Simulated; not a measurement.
Consider the substitution at a C–Si bond: `C[Si](S)(Cl)C=O` + `C=CS` → `C=CSC=O` + `C[SiH](S)Cl`.

Program: an electronic-structure code. Geometries: PBE0-D4/def2-TZVP. ΔE: electronic, gas phase. CCSD(T)/CBS adds triple-zeta CCSD(T) − MP2 to the extrapolated MP2 energy (def2 sets, frozen cores). This one scheme is used for every species. Functionals use def2-TZVPP. B3LYP here is the variant with VWN-RPA as its local correlation; programs differ in this. One conformer a species, not always the lowest.

Task: Is it downhill or uphill in electronic energy at CCSD(T)/CBS, and by how much? (Estimate.)

Result: The calculation gave: Downhill: ΔE = -7.7 kcal/mol.

Task: What do these levels give: PBE-D4, r2SCAN-D4, PBE, PBE0, B3LYP, MP2/def2-TZVPP, SCS-MP2/def2-TZVPP, CCSD/def2-TZVPP, CCSD(T)/def2-TZVPP, HF/def2-QZVPP, HF/CBS(def2), MP2/CBS(def2)? (Best estimate.)

Result: the program gave: PBE-D4 -11.0, r2SCAN-D4 -11.3, PBE -11.5, PBE0 -10.2, B3LYP -9.7, MP2/def2-TZVPP -9.0, SCS-MP2/def2-TZVPP -8.0, CCSD/def2-TZVPP -6.7, CCSD(T)/def2-TZVPP -7.7, HF/def2-QZVPP -6.4, HF/CBS(def2) -6.4, MP2/CBS(def2) -9.0 kcal/mol.

Largest T1 diagnostic among the species: 0.016.

The D4 term adds +0.8 kcal/mol with B3LYP and +0.5 kcal/mol with PBE0; it sums over pairs of atoms, weighted by their polarisabilities, and B3LYP, whose exchange is more repulsive, gets the larger term. In def2-TZVPP, CCSD(T) changes the Hartree–Fock value by −1.2 kcal/mol (the triples alone add −1.0 kcal/mol) and MP2 changes it by −2.5 kcal/mol.

Wall times of runs on species here (7 to 11 atoms): PBE-D4/def2-TZVPP single point (4 runs), 0.7 to 8 s each on 2 to 4 threads; r2SCAN-D4/def2-TZVPP single point (4 runs), 1.1 to 8 s each on 2 to 4 threads; CCSD(T)/def2-TZVPP single point (4 runs), 6 s to 3.4 min each on 2 to 4 threads; CCSD(T)/def2-QZVPP single point, 5.6 min on 4 threads. They ran on various Arm Neoverse and Intel Xeon processors (where recorded). Some hosts were shared, and the program was a development build.
